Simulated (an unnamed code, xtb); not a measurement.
System: sum formula InClF2, charge 0, multiplicity 1. SMILES: [F][In]([F])[Cl]

Atoms: F1, In2, F3, Cl4. Bonds: F1-In2, In2-F3, In2-Cl4.

Optimised bond lengths (Å) and angles (degrees) at several levels: GFN1-xTB with xtb; GFN2-xTB with xtb; MP2/def2-TZVP with the unnamed code.

```tsv
coordinate	GFN1-xTB	GFN2-xTB	MP2/def2-TZVP
F1-In2	1.882	1.966	1.938
In2-F3	1.882	1.967	1.938
In2-Cl4	2.278	2.283	2.305
F1-In2-F3	115.6	110.1	116.2
F1-In2-Cl4	122.2	124.9	121.9
```
